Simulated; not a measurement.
Reaction (ligand exchange at a B–N bond): `NBOCF` + H–F → `FBOCF` + NH₃

Isolated molecules relaxed with PBE0-D4/def2-TZVP; ΔE leaves out vibrations. CBS: MP2 limit from def2 TZ/QZ plus the TZ coupled-cluster correction, frozen cores. This one scheme is used for every species. DFT in def2-TZVPP. B3LYP here is the variant with VWN-RPA as its local correlation; programs differ in this. One conformer a species, not always the lowest.

```json
{"level": "PBE-D4", "ΔE (kJ/mol)": "-23.6", "difference from CCSD(T)/CBS": "1.8"}
{"level": "PBE0-D4", "ΔE (kJ/mol)": "-23.4", "difference from CCSD(T)/CBS": "2.0"}
{"level": "B3LYP-D4", "ΔE (kJ/mol)": "-28.4", "difference from CCSD(T)/CBS": "-3.0"}
{"level": "ωB97X-V", "ΔE (kJ/mol)": "-29.7", "difference from CCSD(T)/CBS": "-4.3"}
{"level": "ωB97M-V", "ΔE (kJ/mol)": "-28.6", "difference from CCSD(T)/CBS": "-3.2"}
{"level": "B2PLYP", "ΔE (kJ/mol)": "-30.7", "difference from CCSD(T)/CBS": "-5.3"}
{"level": "PBE", "ΔE (kJ/mol)": "-26.0", "difference from CCSD(T)/CBS": "-0.6"}
{"level": "r2SCAN", "ΔE (kJ/mol)": "-30.9", "difference from CCSD(T)/CBS": "-5.5"}
{"level": "PBE0", "ΔE (kJ/mol)": "-25.4", "difference from CCSD(T)/CBS": "0.0"}
{"level": "B3LYP", "ΔE (kJ/mol)": "-32.0", "difference from CCSD(T)/CBS": "-6.6"}
{"level": "MP2/def2-TZVPP", "ΔE (kJ/mol)": "-25.1", "difference from CCSD(T)/CBS": "0.3"}
{"level": "SCS-MP2/def2-TZVPP", "ΔE (kJ/mol)": "-29.3", "difference from CCSD(T)/CBS": "-3.9"}
{"level": "CCSD(T)/def2-TZVPP", "ΔE (kJ/mol)": "-28.5", "difference from CCSD(T)/CBS": "-3.1"}
{"level": "MP2/def2-QZVPP", "ΔE (kJ/mol)": "-23.5", "difference from CCSD(T)/CBS": "1.9"}
{"level": "HF/CBS(def2)", "ΔE (kJ/mol)": "-42.5", "difference from CCSD(T)/CBS": "-17.1"}
{"level": "CCSD/CBS(def2)", "ΔE (kJ/mol)": "-26.7", "difference from CCSD(T)/CBS": "-1.3"}
{"level": "CCSD(T)/CBS", "ΔE (kJ/mol)": "-25.4", "difference from CCSD(T)/CBS": "0"}
```

Largest T1 diagnostic among the species: 0.013.

The D4 term adds +3.6 kJ/mol with B3LYP and +2.0 kJ/mol with PBE0; it sums over pairs of atoms, weighted by their polarisabilities, and B3LYP, whose exchange is more repulsive, gets the larger term. In def2-TZVPP, CCSD(T) changes the Hartree–Fock value by +13.4 kJ/mol (the triples alone add +1.4 kJ/mol) and MP2 changes it by +16.8 kJ/mol.

CCSD(T)/CBS has its own doubt, a few kJ/mol and more with outer-core shells, so smaller differences from it don't rank the levels.

Wall times of runs on species here (2 to 10 atoms): PBE0-D4/def2-TZVPP single point (4 runs), 0.15 to 4.8 s each on 2 to 4 threads; PBE-D4/def2-TZVPP single point (4 runs), 0.2 to 4.2 s each on 2 to 4 threads; wB97X-V/def2-TZVPP single point (4 runs), 0.4 to 12 s each on 2 to 4 threads; CCSD(T)/def2-QZVPP single point (2 runs), 0.75 to 10 s each on 2 threads; PBE0-D4/def2-TZVP relaxation (4 runs), 0.76 to 43 s each on 2 to 4 threads; CCSD(T)/def2-TZVPP single point (4 runs), 0.25 s to 3.1 min each on 2 to 4 threads. They ran on various AMD EPYC and Arm Neoverse processors (where recorded). Some hosts were shared, and the program was a development build.
